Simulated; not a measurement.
Match the barriers

Saddle point of C₂H₁₀OSi, singlet (C₂H₈OSi (C[SiH](C)O) + H₂ → C₂H₈Si (C[SiH2]C) + H₂O; bonds formed: Si1–H7, O2–H6; bonds broken: Si1–O2, H6–H7), PBE0-D4/def2-TZVP structure:

```xyz
14
angstrom
Si -0.1548 0.2344 -0.0737
O 0.6150 1.8634 0.5529
C -0.9560 -1.0203 1.0667
C 0.5187 -0.3551 -1.7114
H -1.3586 1.0612 -0.4726
H 1.2742 1.0767 0.9515
H 1.3852 -0.0720 0.7456
H 0.0887 2.3914 1.1672
H -1.1324 -0.5738 2.0503
H -1.9279 -1.3265 0.6698
H -0.3234 -1.8975 1.2123
H -0.3002 -0.6299 -2.3818
H 1.0800 0.4533 -2.1883
H 1.1916 -1.2055 -1.5886
```

Program: an electronic-structure code. Basis: def2-TZVPP, with def2-QZVPP for the basis limit. Cores are frozen in the correlated methods. B3LYP uses VWN-RPA correlation. Extrapolation: Hartree–Fock as exp(−7.88 √X), correlation as X^−2.97. Four methods, as single points on the PBE0-D4 structures, gave these electronic barriers from the start structure: 1.752, 2.466, 2.650, 3.123 eV.

(1) The methods were, in alphabetical order, B3LYP-D4, BHLYP-D4, HF, SPW92. Which gave which? (Judge from chemistry; the calculation decides.)

No T1 diagnostic of these runs exceeds 0.011.

## Answers

(1) The calculation gives: SPW92 1.752; B3LYP-D4 2.466; BHLYP-D4 2.650; HF 3.123 eV. For comparison, CCSD(T) at an estimated basis limit (MP2 extrapolated from triple and quadruple zeta, plus CCSD(T) − MP2 in triple zeta) gives 2.522 eV.

For scale, one of the runs: CCSD(T)/def2-TZVPP, 275 basis functions, launched by `dft run in.yaml --threads 8 --pin off --events-out ev --progress --plain --max-ram 19148MiB`. Time: 24 s of wall clock on 8 CPU threads of an Intel Xeon 6975P-C; the host was shared. Peak host memory: 8.4 GiB.
